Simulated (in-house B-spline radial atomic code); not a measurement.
# Db II (Db+): [Rn] 5f14 6d2 7s2

All numbers are computed (Dirac-Kohn-Sham PBEsol, spherical fractional occupations; Fermi nucleus of rms radius 5.95995 fm) with a B-spline radial code for spherical atoms, not measured.

Effective charges: Z_r = [3n² - l(l+1)]/(2<r>) from the radius, Z_e = n√(-2ε) from the energy, and Slater's rules. Values are occupation-weighted means over j. An effective charge above Z reflects the relativistic contraction of the inner shells.

```json
{"shell": "1s", "electrons": "2", "ε (eV)": "-161030", "<r> (bohr)": "0.01107", "Z_r": "135.55", "Z_e": "108.79", "Slater": "104.70"}
{"shell": "2s", "electrons": "2", "ε (eV)": "-31735", "<r> (bohr)": "0.04548", "Z_r": "131.91", "Z_e": "96.59", "Slater": "100.85"}
{"shell": "2p", "electrons": "6", "ε (eV)": "-25773", "<r> (bohr)": "0.04404", "Z_r": "113.53", "Z_e": "87.05", "Slater": "100.85"}
{"shell": "3s", "electrons": "2", "ε (eV)": "-8343.6", "<r> (bohr)": "0.1195", "Z_r": "112.96", "Z_e": "74.29", "Slater": "93.75"}
{"shell": "3p", "electrons": "6", "ε (eV)": "-6704.4", "<r> (bohr)": "0.1256", "Z_r": "99.52", "Z_e": "66.59", "Slater": "93.75"}
{"shell": "3d", "electrons": "10", "ε (eV)": "-5217.2", "<r> (bohr)": "0.1173", "Z_r": "89.52", "Z_e": "58.75", "Slater": "83.85"}
{"shell": "4s", "electrons": "2", "ε (eV)": "-2292.9", "<r> (bohr)": "0.2571", "Z_r": "93.37", "Z_e": "51.93", "Slater": "77.25"}
{"shell": "4p", "electrons": "6", "ε (eV)": "-1751", "<r> (bohr)": "0.2802", "Z_r": "82.07", "Z_e": "45.38", "Slater": "77.25"}
{"shell": "4d", "electrons": "10", "ε (eV)": "-1205.5", "<r> (bohr)": "0.293", "Z_r": "71.68", "Z_e": "37.65", "Slater": "65.85"}
{"shell": "4f", "electrons": "14", "ε (eV)": "-725.88", "<r> (bohr)": "0.2812", "Z_r": "64.01", "Z_e": "29.22", "Slater": "54.45"}
{"shell": "5s", "electrons": "2", "ε (eV)": "-555.83", "<r> (bohr)": "0.5161", "Z_r": "72.66", "Z_e": "31.96", "Slater": "47.35"}
{"shell": "5p", "electrons": "6", "ε (eV)": "-376.22", "<r> (bohr)": "0.584", "Z_r": "62.49", "Z_e": "26.29", "Slater": "47.35"}
{"shell": "5d", "electrons": "10", "ε (eV)": "-188.8", "<r> (bohr)": "0.6763", "Z_r": "51.01", "Z_e": "18.63", "Slater": "33.85"}
{"shell": "6s", "electrons": "2", "ε (eV)": "-91.993", "<r> (bohr)": "1.113", "Z_r": "48.52", "Z_e": "15.60", "Slater": "15.35"}
{"shell": "6p", "electrons": "6", "ε (eV)": "-48.355", "<r> (bohr)": "1.395", "Z_r": "38.00", "Z_e": "11.31", "Slater": "15.35"}
{"shell": "5f", "electrons": "14", "ε (eV)": "-31.797", "<r> (bohr)": "0.9028", "Z_r": "34.89", "Z_e": "7.64", "Slater": "22.45"}
{"shell": "7s", "electrons": "2", "ε (eV)": "-13.418", "<r> (bohr)": "2.898", "Z_r": "25.36", "Z_e": "6.95", "Slater": "4.15"}
{"shell": "6d", "electrons": "2", "ε (eV)": "-10.736", "<r> (bohr)": "2.292", "Z_r": "22.25", "Z_e": "5.33", "Slater": "4.65"}
```

The least bound orbital is 6d5/2 at -10.19 eV, while the most diffuse is 7s1/2 (<r> = 2.898 bohr against 2.356 bohr): energy order and size order differ.

Spin-orbit splittings of the orbital energies (j = l + 1/2 above j = l - 1/2 when positive): 2p 7568 eV, 3p 1802 eV, 3d 331.9 eV, 4p 499.9 eV, 4d 85.88 eV, 4f 24.53 eV, 5p 135.4 eV, 5d 19.72 eV, 6p 22.81 eV, 5f 3.338 eV, 6d 1.355 eV.

For the 1s electron the small component carries 17.5 % of the norm, the zero-frequency Breit interaction raises the level by 822.9 eV, self-energy by 616.5 eV, and vacuum polarisation lowers it by 191.1 eV.

Time and hardware: the calculation behind this took 2.8 s (wall time) on one thread (processor not recorded).
